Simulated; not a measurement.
Molecular dynamics of LiMg₂₇

Input file:

```yaml
accuracy: low
crystal:
  lattice:
    - [9.63, 0.0, 0.0]
    - [4.815, 8.339825, 0.0]
    - [0.0, 0.0, 18.21304]
  atoms:
    - { symbol: Mg, position: [0.0, 0.0, 0.0549057] }
    - { symbol: Mg, position: [0.3333333, 0.0, 0.0549057] }
    - { symbol: Mg, position: [0.6666667, 0.0, 0.0549057] }
    - { symbol: Mg, position: [0.0, 0.3333333, 0.0549057] }
    - { symbol: Mg, position: [0.3333333, 0.3333333, 0.0549057] }
    - { symbol: Mg, position: [0.6666667, 0.3333333, 0.0549057] }
    - { symbol: Mg, position: [0.0, 0.6666667, 0.0549057] }
    - { symbol: Mg, position: [0.3333333, 0.6666667, 0.0549057] }
    - { symbol: Mg, position: [0.6666667, 0.6666667, 0.0549057] }
    - { symbol: Mg, position: [-0.11172229, 0.22253191, 0.19584857] }
    - { symbol: Mg, position: [0.22248857, 0.22258037, 0.19577457] }
    - { symbol: Mg, position: [0.55578093, 0.22169958, 0.19826901] }
    - { symbol: Mg, position: [-0.11150113, 0.55637757, 0.19660651] }
    - { symbol: Mg, position: [0.22177531, 0.55578277, 0.19828899] }
    - { symbol: Mg, position: [0.55577377, 0.55585317, 0.19827086] }
    - { symbol: Mg, position: [-0.11150749, 0.88844596, 0.19659718] }
    - { symbol: Mg, position: [0.22249301, 0.88826372, 0.19576761] }
    - { symbol: Mg, position: [0.55656837, 0.8883802, 0.19650348] }
    - { symbol: Mg, position: [-0.00098004, -0.00090777, 0.33536299] }
    - { symbol: Mg, position: [0.33558721, -0.00112299, 0.33494838] }
    - { symbol: Mg, position: [0.6668852, -0.00031471, 0.33965233] }
    - { symbol: Mg, position: [-0.00095683, 0.33518263, 0.33540346] }
    - { symbol: Mg, position: [0.33258428, 0.33257939, 0.3413656] }
    - { symbol: Mg, position: [0.6679175, 0.33270805, 0.34130085] }
    - { symbol: Mg, position: [-0.0002732, 0.66679694, 0.33968546] }
    - { symbol: Mg, position: [0.3325715, 0.66819549, 0.34137218] }
    - { symbol: Mg, position: [0.66688952, 0.66675452, 0.33965538] }
    - { symbol: Li, position: [0.11401756, 0.10945122, 0.46271632] }
basis:
  ecutwfc: 420.0
kpoints:
  mp_grid: { grid: [2, 2, 1] }
hamiltonian:
  xc: pbe
scf:
  occupations: { method: fermi_dirac, width: 0.05 }
  lower_state_search: "off"
md:
  timestep: 1
  n_steps: 140
  ensemble: nvt_langevin
  temperature: 900.0
  initial_velocities: maxwell_boltzmann
  seed: 203142
  friction: 0.005
  constraints: [{ sites: [0, 1, 2, 3, 4, 5, 6, 7, 8] }]
```

Command:

```bash
$ dft run input.yaml --threads 4 --pin off --max-ram 10240MiB --backend cpu --events-out ev --progress --plain --runs-dir out
```

It starts from a relaxed structure.

Output, in part (step lines):

```
md step     0: t =     0.00 fs  T =   900.0 K  F+E_penalty+E_count = -52141.10769598 eV  E_kin = 2.210346 eV  (9 SCF iters)
md step     1: t =     1.00 fs  T =   895.5 K  F+E_penalty+E_count = -52141.10592991 eV  E_kin = 2.199399 eV  (7 SCF iters)
md step     2: t =     2.00 fs  T =   892.0 K  F+E_penalty+E_count = -52141.10015157 eV  E_kin = 2.190688 eV  (7 SCF iters)
md step     3: t =     3.00 fs  T =   927.3 K  F+E_penalty+E_count = -52141.09031312 eV  E_kin = 2.277335 eV  (7 SCF iters)
md step     4: t =     4.00 fs  T =   967.3 K  F+E_penalty+E_count = -52141.07613581 eV  E_kin = 2.375645 eV  (7 SCF iters)
md step     5: t =     5.00 fs  T =   928.8 K  F+E_penalty+E_count = -52141.05777905 eV  E_kin = 2.280998 eV  (4 SCF iters)
md step     6: t =     6.00 fs  T =   978.8 K  F+E_penalty+E_count = -52141.03528420 eV  E_kin = 2.403754 eV  (4 SCF iters)
md step     7: t =     7.00 fs  T =   968.7 K  F+E_penalty+E_count = -52141.00842764 eV  E_kin = 2.379038 eV  (5 SCF iters)
[... lines left out ...]
md step   140: t =   140.00 fs  T =   618.8 K  F+E_penalty+E_count = -52139.40027209 eV  E_kin = 1.519738 eV  (6 SCF iters)
```

The steps, from the saved trajectory:

| time (fs) | T (K) | potential energy less start (eV) |
| --- | --- | --- |
| 0 | 900 | 0.000 |
| 4 | 967 | 0.032 |
| 8 | 952 | 0.130 |
| 12 | 922 | 0.289 |
| 16 | 792 | 0.491 |
| 20 | 645 | 0.718 |
| 24 | 570 | 0.942 |
| 28 | 537 | 1.142 |
| 32 | 453 | 1.319 |
| 36 | 436 | 1.469 |
| 40 | 443 | 1.591 |
| 44 | 465 | 1.707 |
| 48 | 453 | 1.787 |
| 52 | 444 | 1.822 |
| 56 | 410 | 1.830 |
| 60 | 379 | 1.804 |
| 64 | 452 | 1.750 |
| 68 | 471 | 1.689 |
| 72 | 481 | 1.633 |
| 76 | 517 | 1.591 |
| 80 | 522 | 1.547 |
| 84 | 486 | 1.489 |
| 88 | 550 | 1.437 |
| 92 | 598 | 1.374 |
| 96 | 552 | 1.334 |
| 100 | 565 | 1.320 |
| 104 | 567 | 1.339 |
| 108 | 546 | 1.390 |
| 112 | 503 | 1.451 |
| 116 | 500 | 1.529 |
| 120 | 472 | 1.622 |
| 124 | 425 | 1.709 |
| 128 | 423 | 1.761 |
| 132 | 486 | 1.756 |
| 136 | 578 | 1.741 |
| 140 | 619 | 1.707 |

The run went to its last step. The mean temperature of the second half is 43 % below the set value. A run of 0.14 ps of so small a system gives no equilibrium averages. Limits of this set-up: coarse k mesh, thin slab, slab without dipole correction, low accuracy level.

Mean squared displacements from the first frame to the last: Mg 0.10 Å², Li 1.73 Å².

Last frame:

```xyz
28
Lattice="9.6300 0.0000 0.0000 4.8150 8.3398 0.0000 0.0000 0.0000 18.2130" Properties=species:S:1:pos:R:3
Mg 0.000 0.000 1.000
Mg 3.210 0.000 1.000
Mg 6.420 0.000 1.000
Mg 1.605 2.780 1.000
Mg 4.815 2.780 1.000
Mg 8.025 2.780 1.000
Mg 3.210 5.560 1.000
Mg 6.420 5.560 1.000
Mg 9.630 5.560 1.000
Mg -0.235 2.174 3.692
Mg 2.839 2.311 3.405
Mg 6.260 1.806 3.587
Mg 1.638 4.757 3.647
Mg 4.640 4.855 3.942
Mg 7.677 4.704 3.684
Mg 3.130 7.579 3.924
Mg 6.360 7.501 3.787
Mg 9.876 7.484 3.303
Mg -0.094 -0.156 6.372
Mg 3.606 0.113 5.822
Mg 6.301 0.382 6.418
Mg 1.523 2.545 6.098
Mg 4.766 2.924 6.670
Mg 7.841 2.580 6.163
Mg 2.866 5.563 6.446
Mg 6.267 5.856 6.403
Mg 9.532 5.748 6.325
Li 2.683 0.232 8.045
```

Time of the run: 20 min on 4 threads of Intel(R) Xeon(R) Platinum 8259CL CPU @ 2.50GHz (Skylake/Cascade Lake), on a shared host, peak memory 4.2 GiB.
